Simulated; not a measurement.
RuCp(CO)2(eta1-allyl) (C₁₀H₁₀O₂Ru), relaxed as a singlet with RKS PBE-D4/def2-SVP, starting from the GFN2-xTB geometry. Force threshold 0.03 eV/Å.

In the def2 sets Ru takes a core potential; there is no spin–orbit coupling. The restricted singlet is unstable towards broken spin symmetry in Hartree–Fock (as tested in another run); at PBE-D4/def2-SVP this wasn't settled. The relaxation made no stability test and no search for a lower SCF solution.

Start:

```xyz
23

Ru    0.422   -0.446    0.034
C     2.033   -1.367   -1.284
C     2.540   -0.174   -0.738
C     1.722    0.906   -1.190
C     0.745    0.367   -2.063
C     0.893   -1.040   -2.080
H     2.497   -2.342   -1.221
H     3.463   -0.072   -0.183
H     1.972    1.956   -1.101
H     0.073    0.939   -2.690
H     0.403   -1.715   -2.772
C     0.659    0.146    1.766
O     0.847    0.501    2.840
C    -0.421   -1.965    0.657
O    -0.898   -2.941    1.027
C    -1.474    0.565    0.018
C    -2.264    0.445    1.253
C    -2.355    1.387    2.185
H    -2.026    0.134   -0.827
H    -1.249    1.620   -0.181
H    -2.803   -0.488    1.385
H    -1.842    2.330    2.085
H    -2.936    1.252    3.081
```

```json
{"step": "1", "energy (eV)": "-17184.0647", "largest force component (eV/Å)": "1.647", "SCF passes": "25"}
{"step": "2", "energy (eV)": "-17184.3340", "largest force component (eV/Å)": "0.648", "SCF passes": "22"}
{"step": "3", "energy (eV)": "-17184.3497", "largest force component (eV/Å)": "0.248", "SCF passes": "24"}
{"step": "4", "energy (eV)": "-17184.3606", "largest force component (eV/Å)": "0.102", "SCF passes": "24"}
{"step": "5", "energy (eV)": "-17184.3619", "largest force component (eV/Å)": "0.044", "SCF passes": "25"}
{"step": "6", "energy (eV)": "-17184.3627", "largest force component (eV/Å)": "0.018", "SCF passes": "25"}
{"step": "7", "energy (eV)": "-17184.3634", "largest force component (eV/Å)": "0.042", "SCF passes": "24"}
{"step": "8", "energy (eV)": "-17184.3640", "largest force component (eV/Å)": "0.050", "SCF passes": "24"}
{"step": "9", "energy (eV)": "-17184.3644", "largest force component (eV/Å)": "0.044", "SCF passes": "24"}
{"step": "10", "energy (eV)": "-17184.3648", "largest force component (eV/Å)": "0.032", "SCF passes": "24"}
{"step": "11", "energy (eV)": "-17184.3649", "largest force component (eV/Å)": "0.027", "SCF passes": "25"}
```

Force components are those of the run's own axes.

End:

```xyz
23

Ru    0.4794   -0.4298    0.0416
C     1.9974   -1.4186   -1.3601
C     2.6000   -0.2526   -0.8009
C     1.8382    0.8977   -1.2362
C     0.7784    0.4252   -2.0730
C     0.8572   -1.0016   -2.1463
H     2.3428   -2.4509   -1.2259
H     3.4914   -0.2293   -0.1624
H     2.0558    1.9456   -0.9979
H     0.0154    1.0498   -2.5534
H     0.1961   -1.6572   -2.7253
C     0.7657    0.2372    1.7478
O     0.9937    0.6675    2.8066
C    -0.3239   -1.9540    0.7246
O    -0.7854   -2.9497    1.1225
C    -1.4381    0.5808    0.0153
C    -2.2786    0.4189    1.2243
C    -2.5067    1.3643    2.1604
H    -1.9362    0.1497   -0.8774
H    -1.2055    1.6492   -0.1707
H    -2.7396   -0.5773    1.3650
H    -2.0652    2.3724    2.0774
H    -3.1323    1.1629    3.0437
```

By distances, no bond broke or formed. The bond that changes most is Ru1–C4, from 2.24 to 2.29 Å (atoms count from 1).

The force fell under the threshold at step 6, but the optimiser went on and released 0.002 eV more. No frequencies were taken in this run, so the end may be a saddle point.

It took 20 s on 2 threads of AMD EPYC 7R13 on a shared host and a share (18 GiB) of an NVIDIA H100 80GB HBM3, peak host memory 0.93 GiB.
